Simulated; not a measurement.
Values are calculated unless marked as measured or tabulated.
No II, 101 electrons, occupied as [Rn] 5f14 6d1 (not the ground configuration).

Level of theory: scalar-relativistic Kohn-Sham, SOGGA, spin-unpolarised, spherical densities, finite nucleus; Fermi nuclear charge, rms radius 5.9 fm (estimated from 0.836 A^(1/3) + 0.57 fm) (a radial shooting solver on a logarithmic mesh with Libxc functionals).

Energy parts (eV):
total: -994088.87
kinetic: 1228289.10
electron-nucleus: -2571323.87
Hartree: 364248.97
exchange-correlation: -15303.07

Orbitals (lengths in bohr, moments of r in powers of bohr; r(max) is where P^2 peaks):
orbital  occ.  eigenvalue (eV)    r(max)   <1/r>       <r^4>      <r>
1s          2        -149897.4  0.006636   149.8   1.107e-07  0.01162
2s          2        -29209.79   0.04085   35.38  0.00001433  0.04871
2p          6        -23259.14   0.03613   27.63  0.00001473  0.04692
3s          2        -7610.730    0.1166   12.88   0.0005042   0.1261
3p          6        -5996.433    0.1221   10.75   0.0006591   0.1329
3d         10        -4813.387    0.1004   9.832   0.0005179   0.1216
4s          2        -2051.220    0.2585   5.650    0.009691   0.2703
4p          6        -1526.259    0.2816   4.813     0.01432   0.2960
4d         10        -1075.459    0.2840   4.337     0.01752   0.3057
4f         14        -625.3199    0.2420   3.996     0.01738   0.2945
5s          2        -478.0652    0.5235   2.629      0.1543   0.5455
5p          6        -308.5006    0.5884   2.218      0.2664   0.6211
5d         10        -152.6732    0.6544   1.865      0.5098   0.7160
6s          2         -69.8754     1.096   1.103       3.862    1.207
6p          6         -31.8968     1.353  0.8265       11.86    1.563
5f         14         -11.9939    0.7848   1.280       4.719    1.056
7s          0          -9.2534     2.950  0.3603       283.0    3.460
6d          1          -5.4519     2.230  0.4112       302.9    3.170
7p          0          -4.8486     4.371  0.2409        1317    5.095

The highest occupied level is 6d at -5.452 eV. The configuration is held as typed, so some empty levels lie below it. The density falls to 0.001 e/bohr^3 at r = 4.07 bohr. The electron density at the nucleus is 1.634e+07 e/bohr^3 (large components only).

The calculation behind this took 0.23 s on one thread (processor not recorded).
